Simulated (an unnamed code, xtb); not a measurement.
One start relaxed at several levels (xtb for GFN2-xTB, else the unnamed code in def2-TZVP; the unnamed code runs restricted): CH7OSi2 (charge +1), drawn as [SiH3][O+]1C[SiH2]1.

```xyz
11

Si    -0.2126     0.8463    -1.1826
C      0.3896    -1.2526     0.1842
Si     0.0575     0.0124     1.4827
O      0.8587     0.0214    -0.0928
H     -1.6128     0.4038    -1.0512
H      0.2244     0.5961    -2.5638
H     -0.1471     2.2929    -0.9258
H      1.2120    -1.9529     0.4367
H     -0.5104    -1.6338    -0.3532
H      1.0450     0.0909     2.5690
H     -1.3044     0.5755     1.4966
```
Charge +1, spin multiplicity 1.

Bonds are judged by distance (1.2 times the sum of covalent radii, 1.32 for bridging hydrogen, 1.5 where pieces are held stiffly; atoms across a flat four-ring of two O, N, S or halogen bridges, and doubly bridged s-block atoms, are not joined).

```json
[
 {"level": "GFN2-xTB", "first stationary point": "minimum", "lowering from it (kcal/mol)": "0.0", "final structure": "same bonds", "point group": "Cs", "C–O bonds (Å)": "1.467", "C–Si bonds (Å)": "1.867", "O–Si bonds (Å)": "1.747 to 1.765", "lowest mode (cm⁻¹)": "78", "rough cost (core-s, shared machine)": "-"},
 {"level": "B3LYP (VWN5)-D3(BJ)", "first stationary point": "minimum", "lowering from it (kcal/mol)": "0.0", "final structure": "same bonds", "point group": "C1", "C–O bonds (Å)": "1.546", "C–Si bonds (Å)": "1.828", "O–Si bonds (Å)": "1.742 to 1.753", "lowest mode (cm⁻¹)": "24", "rough cost (core-s, shared machine)": "200"}
]
```

GFN2-xTB: Another start of this set ends 3.10 kcal/mol lower at this level ([H]/[O+]=[SiH]\C[SiH3]; C1).
B3LYP (VWN5)-D3(BJ): Another start of this set ends 21.8 kcal/mol lower at this level ([H]/[O+]=[SiH]/C[SiH3]; C1).
